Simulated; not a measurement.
Basis sets compared for C₃H₉F₃GaP (relaxed from a model of Ga(PF3)Me3, whose bonding it doesn't keep). The state is a singlet with charge 0. Geometry PBE-D4/def2-SVP. The program on 4 threads of Intel Xeon on a shared host; times are rough, and most runs start from earlier orbitals.

```xyz
17

Ga   -0.2997    0.5169   -0.4742
P     1.3341   -2.1612    1.3410
F    -0.1329   -1.6920    0.7541
F     1.5382   -0.9190    2.3555
F     0.7611   -3.2232    2.4117
C     1.6701    0.4569   -0.8173
H     1.9441    1.3339   -1.4437
H     1.9820   -0.4442   -1.3852
H     2.2752    0.5286    0.1097
C    -0.9492    1.4961    1.1276
H    -0.7609    2.5847    1.0099
H    -0.3947    1.1661    2.0297
H    -2.0338    1.3556    1.3053
C    -1.5424   -0.1615   -1.8672
H    -2.4715   -0.5694   -1.4202
H    -1.0775   -0.9428   -2.5012
H    -1.8422    0.6744   -2.5355
```

The 6-31G sets use Cartesian d functions. In the singlet geometry the species has come apart into loosely held pieces.

Binding counts from free atoms (Ga doublet, P quartet, F doublet, C triplet, H doublet) in the same basis, without a counterpoise term.

```csv
level,functions,energy (Eh),HOMO (eV),LUMO (eV),binding per atom (eV),wall time
HF/STO-3G,66,-2649.3924,-6.19,6.47,–,1.5 s
HF/6-31G,114,-2680.6943,-10.08,2.20,2.42,3.3 s
HF/def2-TZVP,325,-2681.4376,-10.18,2.44,2.71,19 s
PBE-D4/def2-SVP,179,-2683.9940,-5.95,-1.74,3.81,5.5 s
PBE-D4/def2-TZVP (with forces),325,-2684.8882,-6.09,-2.08,3.81,12 s
PBE0-D4/def2-SVP,179,-2684.0824,-7.23,-0.86,3.72,9.5 s
PBE0-D4/def2-TZVP,325,-2684.9689,-7.31,-1.15,3.73,21 s
```

Estimate the rows for PBE-D4/def2-TZVPD, PBE0-D4/def2-TZVPD.


```csv
level,functions,energy (Eh),HOMO (eV),LUMO (eV),binding per atom (eV),wall time
PBE-D4/def2-TZVPD,409,-2684.8922,-6.13,-2.20,3.81,20 s
PBE0-D4/def2-TZVPD,409,-2684.9721,-7.33,-1.27,3.73,39 s
```
